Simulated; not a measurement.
Two members of one family (Ln(CH2SiH3)3), computed with an electronic-structure code in the gas phase; def2 core potentials for Gd, Sm, no spin–orbit coupling. The two geometries come from different levels. HOMO and LUMO are taken over both spins. With an open 4f shell the SCF may have ended above the lowest state. The structures are stationary points that may keep the symmetry of their start. Remarks come from the PBE and PBE0 runs and from stability tests at other levels; not every state was tested.

First: Sm(CH2SiH3)3 (sextet, charge 0, PBE0-D4/def2-SVP geometry).

| atom | x (Å) | y (Å) | z (Å) |
| --- | --- | --- | --- |
| Sm1 | -0.0294 | 0.2181 | 0.0300 |
| C2 | -1.9557 | 1.1108 | -1.2269 |
| Si3 | -0.9289 | 1.4041 | -2.7150 |
| H4 | -2.7687 | 0.3824 | -1.3858 |
| H5 | -2.3624 | 2.0336 | -0.7770 |
| H6 | 0.5066 | 1.0027 | -2.2446 |
| H7 | -1.1470 | 0.4942 | -3.8804 |
| H8 | -0.7183 | 2.8089 | -3.1839 |
| C9 | 0.1016 | -2.1819 | 0.0168 |
| Si10 | -1.1203 | -3.0446 | 1.1154 |
| H11 | -0.0454 | -2.4979 | -1.0355 |
| H12 | 1.1346 | -2.4559 | 0.3116 |
| H13 | -0.9193 | -2.6165 | 2.5434 |
| H14 | -2.5211 | -2.6355 | 0.7480 |
| H15 | -1.1015 | -4.5476 | 1.1125 |
| C16 | 0.9701 | 1.2419 | 2.0398 |
| Si17 | 2.5214 | 1.6206 | 1.1460 |
| H18 | 0.4347 | 2.1335 | 2.4073 |
| H19 | 1.0997 | 0.5152 | 2.8593 |
| H20 | 3.7471 | 0.8513 | 1.5188 |
| H21 | 2.2387 | 1.1069 | -0.3041 |
| H22 | 2.8635 | 3.0560 | 0.9043 |

```csv
level,HOMO (eV),LUMO (eV),gap (eV)
PBE-D4/def2-TZVP,-4.97,-4.70,0.28
r2SCAN-D4/def2-TZVP,-5.44,-4.63,0.81
PBE0-D4/def2-SVP,-6.42,-3.47,2.95
PBE0-D4/def2-TZVP,-6.48,-3.33,3.15
LC-ωPBE/def2-TZVP,-9.04,-1.41,7.64
```

Metal–donor distances: 3 × C 2.40 to 2.47 Å, 3 × Si 3.12 to 3.61 Å. Remarks: spin-contaminated (⟨S²⟩ up to 9.07).

Second: Gd(CH2SiH3)3 (octet, charge 0, r2SCAN-D4/def2-SVP geometry).

```
atom   x (Å)   y (Å)   z (Å)
 Gd1   0.007  -0.390  -0.023
  C2  -1.703   1.086   0.753
 Si3  -2.649  -0.285   1.522
  H4  -1.313   1.816   1.485
  H5  -2.250   1.614  -0.045
  H6  -1.770  -1.538   1.204
  H7  -2.739  -0.333   3.012
  H8  -3.959  -0.660   0.907
  C9   2.064   0.136   0.999
Si10   2.276   1.938   1.415
 H11   2.254  -0.483   1.900
 H12   2.822  -0.150   0.238
 H13   1.820   2.790   0.261
 H14   1.429   2.316   2.595
 H15   3.678   2.383   1.726
 C16   0.183  -0.313  -2.405
Si17  -0.089  -2.120  -2.569
 H18  -0.641   0.295  -2.820
 H19   1.141   0.030  -2.833
 H20   1.101  -2.938  -2.954
 H21  -0.351  -2.572  -1.098
 H22  -1.311  -2.620  -3.269
```

Q: What does the change do? Estimate second minus first.

A: 
```json
{"level": "PBE-D4/def2-TZVP", "Δ HOMO (eV)": "-0.45", "Δ LUMO (eV)": "1.33", "Δ gap (eV)": "1.77"}
{"level": "r2SCAN-D4/def2-TZVP", "Δ HOMO (eV)": "-0.19", "Δ LUMO (eV)": "2.47", "Δ gap (eV)": "2.67"}
{"level": "PBE0-D4/def2-SVP", "Δ HOMO (eV)": "-0.09", "Δ LUMO (eV)": "2.00", "Δ gap (eV)": "2.09"}
{"level": "PBE0-D4/def2-TZVP", "Δ HOMO (eV)": "-0.09", "Δ LUMO (eV)": "1.76", "Δ gap (eV)": "1.85"}
{"level": "LC-ωPBE/def2-TZVP", "Δ HOMO (eV)": "-0.14", "Δ LUMO (eV)": "1.83", "Δ gap (eV)": "1.98"}
```

Metal–donor distances: 3 × C 2.36 to 2.39 Å, 3 × Si 3.07 to 3.55 Å.

Wall-clock times with 22 atoms in the input: PBE-D4/def2-TZVP single point (3 runs), 7 to 26 s each on 4 to 6 threads; PBE0-D4/def2-SVP single point (2 runs), 7 to 39 s each on 4 to 6 threads; LC-wPBE/def2-TZVP single point (2 runs), 11 to 58 s each on 4 to 6 threads; r2SCAN-D4/def2-TZVP single point (2 runs), 13 to 92 s each on 4 to 6 threads; PBE0-D4/def2-TZVP single point (3 runs), 20 s to 2.5 min each on 4 to 6 threads; r2SCAN-D4/def2-SVP relaxation, 2.8 min on 6 threads; PBE0-D4/def2-SVP relaxation, 5.1 min on 4 threads. They ran on AMD EPYC 9R45 or Intel Xeon 6975P-C. Launch command of the longest: `dft run in.yaml --threads 4 --pin off --events-out ev --progress --plain --max-ram 6963MiB`. This isn't a like-for-like benchmark. The hosts were shared with other jobs. The program was a development build.
